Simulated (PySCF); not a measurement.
**What settings do to a single point of Gd(HCOO)3**

The sound run of Gd(HCOO)3 (singlet in the valence; each metal's 4f electrons, 7 of them, lie in its core potential, out of spins and levels) uses PySCF 2.14.0, RKS PBE0, Gd lcecp-1-SVP with ECP53, O def2-SVP, C def2-SVP, H def2-SVP; non-relativistic Hamiltonian with scalar-relativistic core potentials where named; density fitting; no spin-orbit coupling, grid (50, 194), threshold 1e-8 Eh and 55 cycles, at the relaxed geometry:

```xyz
13

Gd    0.0000    0.0000    0.0000
O     2.0826   -0.1811    1.0837
O     2.0826    0.1811   -1.0837
C     2.7001    0.0000    0.0000
H     3.8102    0.0000    0.0000
O    -0.8845    1.8942    1.0837
O    -1.1982    1.7131   -1.0837
C    -1.3500    2.3383    0.0000
H    -1.9051    3.2997    0.0000
O    -1.1982   -1.7131    1.0837
O    -0.8845   -1.8942   -1.0837
C    -1.3500   -2.3383    0.0000
H    -1.9051   -3.2997    0.0000
```

There Gd1 has a Mulliken charge of 1.23 e and the dipole about the centre of mass is 0.00 D. Each run below changes one thing and starts from free metal ions and neutral atoms unless it says otherwise; with 55 cycles, smearing, a level shift and second-order steps follow where DIIS fails, and their cycles count. Energy shifts count from the sound run. On f atoms grids over 110 angular points are at least (60, 302).

| change | outcome | cycles | energy shift (eV) | largest force component (eV/Å) | charge on Gd1 (e) | dipole about the centre of mass (D) |
| --- | --- | --- | --- | --- | --- | --- |
| threshold 1e-06 | converged | 7 | 0.0000 | 0.01 | 1.23 | 0.00 |
| start from the bare core Hamiltonian, limit 96 cycles | converged | 12 | 0.0000 | 0.01 | 1.23 | 0.00 |

(1) One further run converged with energy shift (eV) 6.07, largest force component (eV/Å) 6.73, charge on Gd1 (e) 1.43, dipole about the centre of mass (D) 0.00. Which change was it?
A. O11 put 0.5 Å from Gd1, limit 77 cycles
B. grid (99, 590)
C. all coordinates × 1.12

(2) And the other changes listed?

Unsound on purpose, so not properties of the compound: O11 put 0.5 Å from Gd1, limit 77 cycles.

Forces carry noise of the integration grid, about 0.01 to 0.03 eV/Å.

An lcecp potential fixes the number of 4f electrons, so in runs with it no electron can move into or out of that shell.

## Answers

(1) C.

(2) 
| change | outcome | cycles | energy shift (eV) | largest force component (eV/Å) | charge on Gd1 (e) | dipole about the centre of mass (D) |
| --- | --- | --- | --- | --- | --- | --- |
| O11 put 0.5 Å from Gd1, limit 77 cycles | converged | 14 | 749.98 | 3062.81 | 1.58 | 2.37 |
| grid (99, 590) | converged | 8 | 0.0019 | 0.01 | 1.23 | 0.00 |

Cost: 7 timed runs behind this (inputs of 13 atoms) took 17 s to 2.6 min of wall time each (median 26 s), on 4 threads of Intel Xeon at 2.7 GHz. The hosts were shared with other jobs.
